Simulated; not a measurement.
The thorium ion Th3+, 87 electrons, occupied as [Rn] 7s1 (not the ground configuration). All-electron calculation, Dirac Kohn-Sham, LDA (Slater exchange, Perdew-Wang correlation), spin-unpolarised, spherical densities, point nucleus. Program: a radial shooting solver on a logarithmic mesh with Libxc functionals.

X-ray form factor f0, the Fourier transform of the density (f0(0) = 87):

| sin(theta)/lambda (1/angstrom) | f0 (electrons) |
|---|---|
| 0.05 | 85.931 |
| 0.1 | 83.089 |
| 0.15 | 79.251 |
| 0.2 | 75.085 |
| 0.25 | 70.967 |
| 0.3 | 67.067 |
| 0.4 | 60.133 |
| 0.5 | 54.258 |
| 0.6 | 49.169 |
| 0.8 | 40.801 |
| 1 | 34.408 |
| 1.25 | 28.262 |
| 1.5 | 23.456 |
| 2 | 17.175 |

The run behind this took 0.25 s of wall time on one thread (processor not recorded).
